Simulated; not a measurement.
The numbers below are computed, except where a source is named.
Species: the terbium ion Tb4+. Configuration: [Xe] 4f7 (the NIST ground configuration). Level of theory: scalar-relativistic Kohn-Sham, SCAN, spin-polarised, spherical densities, finite nucleus; open shells are filled with parallel spins first (spin-orbit coupling, left out, can overturn this in heavy ions); meta-GGA in the generalised Kohn-Sham scheme; Fermi nuclear charge, rms radius 5.06 fm (a radial shooting solver on a logarithmic mesh with Libxc functionals).

Normalised radial functions P(r) = r R(r), r in bohr:

r	5s down	5p up	5p down
0.002409	0.0886	0.0049	0.0047
0.002782	0.0978	0.0062	0.0060
0.003213	0.1074	0.0080	0.0077
0.00371	0.1174	0.0102	0.0098
0.004285	0.1274	0.0129	0.0125
0.004949	0.1372	0.0164	0.0159
0.00567	0.1459	0.0206	0.0199
0.006548	0.1539	0.0261	0.0252
0.007562	0.1602	0.0329	0.0318
0.008733	0.1639	0.0412	0.0399
0.01009	0.1640	0.0515	0.0499
0.01156	0.1599	0.0632	0.0611
0.01334	0.1499	0.0778	0.0753
0.01541	0.1330	0.0949	0.0919
0.0178	0.1082	0.1146	0.1109
0.02056	0.0747	0.1365	0.1321
0.02355	0.0349	0.1587	0.1537
0.0272	-0.0151	0.1828	0.1769
0.03141	-0.0712	0.2055	0.1990
0.03628	-0.1298	0.2245	0.2174
0.04189	-0.1855	0.2364	0.2289
0.048	-0.2290	0.2373	0.2297
0.05543	-0.2569	0.2232	0.2161
0.06402	-0.2576	0.1895	0.1835
0.07393	-0.2234	0.1333	0.1291
0.08538	-0.1506	0.0546	0.0529
0.09861	-0.0418	-0.0428	-0.0415
0.113	0.0830	-0.1429	-0.1384
0.1305	0.2178	-0.2426	-0.2349
0.1507	0.3270	-0.3164	-0.3063
0.174	0.3782	-0.3427	-0.3317
0.201	0.3449	-0.3038	-0.2940
0.2302	0.2270	-0.2012	-0.1945
0.2659	0.0247	-0.0317	-0.0308
0.3071	-0.2167	0.1719	0.1665
0.3546	-0.4315	0.3625	0.3516
0.4096	-0.5516	0.4881	0.4741
0.4692	-0.5320	0.5073	0.4941
0.5419	-0.3572	0.4014	0.3938
0.6259	-0.0530	0.1755	0.1776
0.7228	0.3138	-0.1306	-0.1159
0.8347	0.6667	-0.4611	-0.4340
0.9564	0.9109	-0.7260	-0.6947
1.104	1.0372	-0.9113	-0.8859
1.276	1.0236	-0.9800	-0.9669
1.473	0.8928	-0.9318	-0.9318
1.701	0.6926	-0.7904	-0.8051
1.965	0.4779	-0.6026	-0.6242
2.251	0.3008	-0.4206	-0.4417
2.6	0.1595	-0.2544	-0.2723
3.002	0.0726	-0.1344	-0.1466
3.467	0.0276	-0.0611	-0.0680
4.004	0.0086	-0.0234	-0.0267
4.588	0.0023	-0.0080	-0.0093
5.298	0.0005	-0.0020	-0.0025
6.119	0.0001	-0.0004	-0.0005

5s down: eigenvalue -92.578 eV, 4 radial nodes at r = 0.0261, 0.103, 0.270, 0.640 bohr, <r> = 1.29 bohr, 90 % of the charge inside 1.85 bohr. 5p up: eigenvalue -69.652 eV, 3 radial nodes at r = 0.0928, 0.272, 0.682 bohr, <r> = 1.44 bohr, 90 % of the charge inside 2.07 bohr. 5p down: eigenvalue -67.591 eV, 3 radial nodes at r = 0.0928, 0.272, 0.685 bohr, <r> = 1.46 bohr, 90 % of the charge inside 2.11 bohr.

Empty levels of this run are not shown, since the potential may be unsettled where no density lies.

The calculation behind this took 0.26 s of wall time on one thread of Arm Neoverse V2. The host was shared with other jobs.
